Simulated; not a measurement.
A geometry optimisation was started from the structure below. In(Me)3 (intended: SMILES [CH3][In]([CH3])[CH3]), bond C2-H4 stretched by 0.9 A.

```xyz
13

In     0.0516    -0.0237     0.0269
C     -1.4835    -1.6445    -0.2195
H     -1.1730    -2.3487    -0.9910
H     -3.2258    -0.8464    -0.7546
H     -1.6133    -2.1884     0.7153
C     -0.0926     1.8580    -1.1863
H      0.6681     1.8690    -1.9666
H      0.0604     2.7219    -0.5405
H     -1.0754     1.9300    -1.6513
C      1.7561    -0.2971     1.4612
H      2.1135     0.6726     1.8050
H      2.5814    -0.8207     0.9791
H      1.4323    -0.8824     2.3220
```
Charge 0, spin multiplicity 1.

### Question
What does the optimisation end at, by B3LYP (VWN5)/def2-TZVP with def2 ECPs, restricted as run?

### Answer
After 10 energy evaluations the energy has fallen by 3.48 eV and the intended bonds are there. Against the start: Newly counted as bonds: C2–H4 (1.99 → 1.09 Å). The end point (C1): not proven a minimum (small imaginary modes left: 18i cm⁻¹).

Final geometry:
```xyz
13

In    -0.0220     0.0070     0.0140
C     -1.5692    -1.5259    -0.2095
H     -1.2661    -2.2313    -0.9872
H     -2.5198    -1.0824    -0.5068
H     -1.7055    -2.0830     0.7178
C     -0.0967     1.8438    -1.1762
H      0.7141     1.8382    -1.9082
H      0.0426     2.7150    -0.5336
H     -1.0439     1.9395    -1.7064
C      1.6433    -0.3099     1.4009
H      2.0076     0.6381     1.7978
H      2.4671    -0.7929     0.8695
H      1.3482    -0.9567     2.2276
```

Bonds are judged by distance (1.2 times the sum of covalent radii, 1.32 for bridging hydrogen, 1.5 where pieces are held stiffly; atoms across a flat four-ring of two O, N, S or halogen bridges, and doubly bridged s-block atoms, are not joined).
